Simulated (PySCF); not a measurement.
C2H10Al2O4, singlet, at a GFN2-xTB geometry (such geometries of metal compounds can be far from the true shape). Base run: DF-HF/cc-pVDZ in PySCF.

Here is a job for PySCF.
```python
from pyscf import gto, scf

mol = gto.M(
    atom='''
Al    1.27861664   -0.10478913   -0.00879224
Al   -1.27847983    0.10484609    0.02037651
C    -0.03670196    1.75562341   -0.31964601
H     0.98916116    1.90607584    0.06485734
H    -0.64017985    2.51850419    0.18371512
H    -0.01312590    2.02294181   -1.37683142
O     1.80905857   -0.01905133    1.54985466
H     2.01234836   -0.03476708    2.47020330
O     2.29792983    0.02830284   -1.29494058
H     2.83484455    0.05258999   -2.06927220
C     0.02934674   -1.75868539   -0.30314788
H    -0.98713227   -1.90523122    0.10693582
H     0.64463238   -2.51665061    0.19329687
H    -0.01915844   -2.03638178   -1.35680243
O    -1.77195451    0.03449775    1.59188330
H    -1.95345427    0.05928468    2.51657720
O    -2.32786724   -0.04076578   -1.23997014
H    -2.88291617   -0.07260220   -2.00112969
''',
    basis='cc-pvdz',
    verbose=4,
)

mf = scf.RHF(mol)
mf = mf.density_fit(auxbasis='def2-universal-jkfit')
mf.kernel()
mf.analyze()
```

The base run was repeated with changes; each row names its change, and settings that it needs were set with it.

| change | ΔE vs base (eV) | <S^2> | SCF cycles | dipole (D) |
|---|---|---|---|---|
| base | 0.00 | 0.000 | 10 | 0.13 |
| charge = -1; multiplicity = 2 | 4.00 | 0.753 | 16 | - |
| charge = 0; multiplicity = 3; reference = restricted open-shell | 7.60 | 2.000 | 15 | 0.62 |
| charge = 2; multiplicity = 1 | [?] | 0.000 | 15 | - |
| charge = 0; multiplicity = 5 | 15.98 | 6.015 | 23 | 0.24 |
| charge = 0; multiplicity = 5; reference = restricted open-shell | 16.17 | 6.000 | 19 | 0.25 |
| reference = unrestricted | 0.00 | 0.000 | 12 | 0.13 |
| charge = 1; multiplicity = 4 | 16.12 | 3.766 | 18 | - |
| charge = 1; multiplicity = 2 | [?] | [?] | 13 | - |
| charge = 0; multiplicity = 3 | 7.41 | 2.020 | 19 | 0.71 |

Problem. Fill in the missing entries.

Solution. 
- charge = 2; multiplicity = 1, ΔE vs base (eV): 26.27
- charge = 1; multiplicity = 2, ΔE vs base (eV): 9.22
- charge = 1; multiplicity = 2, <S^2>: 0.843

Open shells are given as the SCF converged; they aren't shown to be the lowest states, and a large step between rows can be another state.

All states are at the same geometry, so the differences are vertical. Another spin state of an ion may lie lower. Anions depend strongly on diffuse functions, and one that lies above the neutral species isn't bound at this level. A row whose <S^2> is well above S(S+1) is a mixture of spin states.
